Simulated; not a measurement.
Species: the technetium anion Tc0.5-. Configuration: [Kr] 5s2 4d(up 5, down 0.5) (fractional occupations, a model configuration).

Method: scalar-relativistic Kohn-Sham, PBE, spin-polarised, spherical densities, point nucleus; computed with a radial shooting solver on a logarithmic mesh with Libxc functionals.

Energy parts (Ry):
total: -8571.57932
kinetic: 8850.86317
electron-nucleus: -20672.80402
Hartree: 3507.35765
exchange-correlation: -256.99612

Orbitals (lengths in bohr, moments of r in powers of bohr):
| orbital | occ. | eigenvalue (Ry) | <r> |
|---|---|---|---|
| 1s up | 1 | -1533.441 | 0.03428 |
| 1s down | 1 | -1533.442 | 0.03428 |
| 2s up | 1 | -218.4635 | 0.1496 |
| 2s down | 1 | -218.4250 | 0.1496 |
| 2p up | 3 | -195.4753 | 0.1304 |
| 2p down | 3 | -195.4465 | 0.1304 |
| 3s up | 1 | -37.74288 | 0.4154 |
| 3s down | 1 | -37.72307 | 0.4154 |
| 3p up | 3 | -30.19920 | 0.4164 |
| 3p down | 3 | -30.17669 | 0.4163 |
| 3d up | 5 | -17.99692 | 0.3991 |
| 3d down | 5 | -17.96153 | 0.3990 |
| 4s up | 1 | -5.11197 | 1.062 |
| 4s down | 1 | -4.91520 | 1.056 |
| 4p up | 3 | -3.06474 | 1.179 |
| 4p down | 3 | -2.85121 | 1.174 |
| 4d up | 5 | -0.25364 | 1.764 |
| 4d down | 0.5 | -0.04891 | 1.956 |
| 5s up | 1 | -0.16952 | 3.464 |
| 5s down | 1 | -0.09282 | 3.920 |

The highest occupied level is 4d down at -0.666 eV. Spin moment in Bohr magnetons: 4.5.

Run time: the run behind this took 0.2 s on one thread (processor not recorded).
